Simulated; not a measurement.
Values are calculated unless marked as measured or tabulated.
All-electron atom: Ga V in [Ne] 3s2 3p(1/2: 2, 3/2: 3) 3d10 (not the ground configuration). Level of theory: Dirac Kohn-Sham, PBE, spin-unpolarised, spherical densities, finite nucleus; Fermi nuclear charge, rms radius 3.9973 fm (a radial shooting solver on a logarithmic mesh with Libxc functionals).

Unscreened Slater integrals over Kohn-Sham orbitals (hartree). Large and small components are both included.

integral,value
"F0(3d5/2,3d5/2)",1.2384
"F2(3d5/2,3d5/2)",0.58231
"F4(3d5/2,3d5/2)",0.36411
"F0(3d5/2,3d3/2)",1.2419
"F2(3d5/2,3d3/2)",0.58383
"G2(3d5/2,3d3/2)",0.58302
"G4(3d5/2,3d3/2)",0.36457
"F0(3d5/2,3p3/2)",1.2836
"F2(3d5/2,3p3/2)",0.61201
"G1(3d5/2,3p3/2)",0.74994
"G3(3d5/2,3p3/2)",0.45951
"F0(3d5/2,3p1/2)",1.2930
"G3(3d5/2,3p1/2)",0.46323
"F0(3d3/2,3d3/2)",1.2454
"F2(3d3/2,3d3/2)",0.58538
"F0(3d3/2,3p3/2)",1.2872
"F2(3d3/2,3p3/2)",0.61345
"G1(3d3/2,3p3/2)",0.75088
"G3(3d3/2,3p3/2)",0.46017
"F0(3d3/2,3p1/2)",1.2968
"G1(3d3/2,3p1/2)",0.75911
"F0(3p3/2,3p3/2)",1.3426
"F2(3p3/2,3p3/2)",0.67193
"F0(3p3/2,3p1/2)",1.3526
"G2(3p3/2,3p1/2)",0.67595
"F0(3p1/2,3p1/2)",1.3630

The run behind this needed 0.11 s of wall time on one thread (processor not recorded).
